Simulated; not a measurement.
Consider the substitution at a C–C bond: `BC(F)CO` + `O=CO` → `BC(F)OC=O` + CH₃OH.

Computed with an electronic-structure code on PBE0-D4/def2-TZVP structures; ΔE is electronic, products minus reactants. CCSD(T)/CBS adds triple-zeta CCSD(T) − MP2 to the extrapolated MP2 energy (def2 sets, frozen cores). This one scheme is used for every species. DFT in def2-TZVPP. B3LYP here is the variant with VWN-RPA as its local correlation; programs differ in this. Each species was taken in one conformer, which may not be the lowest. Close contacts that the SMILES don't draw, and that count in the energies: O···B 1.75 Å in `BC(F)CO`.

`BC(F)CO`:

```xyz
11

B    -0.671   -0.675    0.718
C     0.287   -0.751   -0.574
F     1.501   -1.408   -0.379
C     0.485    0.743   -0.505
O     0.017    0.926    0.878
H    -0.395   -1.285    1.709
H    -1.836   -0.470    0.487
H    -0.121   -1.104   -1.523
H     1.517    1.087   -0.579
H    -0.162    1.296   -1.186
H    -0.623    1.641    0.954
```

`O=CO`:

```xyz
5

O     0.807    0.953   -0.474
C     0.361    0.072    0.197
O    -0.810   -0.535   -0.010
H     0.853   -0.362    1.079
H    -1.211   -0.127   -0.792
```

`BC(F)OC=O`:

```xyz
10

B    -1.015    1.231   -0.842
C    -0.446   -0.125   -0.301
F    -0.678   -1.207   -1.113
O     0.946   -0.060   -0.062
C     1.408   -0.806    0.959
O     0.744   -1.451    1.709
H    -0.631    2.242   -0.342
H    -1.875    1.225   -1.665
H    -0.954   -0.336    0.658
H     2.502   -0.712    0.999
```

CH₃OH:

Cartesian coordinates in Å:
```
C -0.289 0.101 0.182
O 0.964 -0.509 -0.029
H -0.556 -0.070 1.226
H -1.077 -0.334 -0.446
H -0.261 1.184 0.011
H 1.219 -0.373 -0.944
```

(1) Is it downhill or uphill in electronic energy at CCSD(T)/CBS, and by how much? (Best estimate.)

(2) What do these levels give: ωB97M-V, B3LYP, HF/def2-TZVPP, HF/def2-QZVPP, MP2/CBS(def2), CCSD/CBS(def2)? (An estimate is asked.)

Largest T1 diagnostic among the species: 0.016.

Answers

(1) Computed: Uphill: ΔE = +13.7 kcal/mol.

(2) The program gave: ωB97M-V 14.9, B3LYP 11.0, HF/def2-TZVPP 4.7, HF/def2-QZVPP 4.4, MP2/CBS(def2) 15.2, CCSD/CBS(def2) 12.7 kcal/mol.

In def2-TZVPP, CCSD(T) changes the Hartree–Fock value by +9.2 kcal/mol (the triples alone add +1.0 kcal/mol) and MP2 changes it by +10.7 kcal/mol.

Wall times of runs on species here (5 to 11 atoms): PBE0-D4/def2-TZVPP single point (4 runs), 1.2 to 2.5 s each on 2 to 4 threads; B97M-V/def2-TZVPP single point (3 runs), 3.7 to 9 s each on 2 to 4 threads; MP2/def2-QZVPP single point (2 runs), 12 to 22 s each on 4 threads; PBE0-D4/def2-TZVP relaxation (4 runs), 6 to 34 s each on 2 to 4 threads; PBE0-D4/def2-TZVP vibrational analysis (3 runs), 29 s to 2.1 min each on 2 to 4 threads; CCSD(T)/def2-QZVPP single point (2 runs), 87 s to 8 min each on 2 threads. They ran on various AMD EPYC, Arm Neoverse and Intel Xeon processors (where recorded). Some hosts were shared, and the program was a development build.
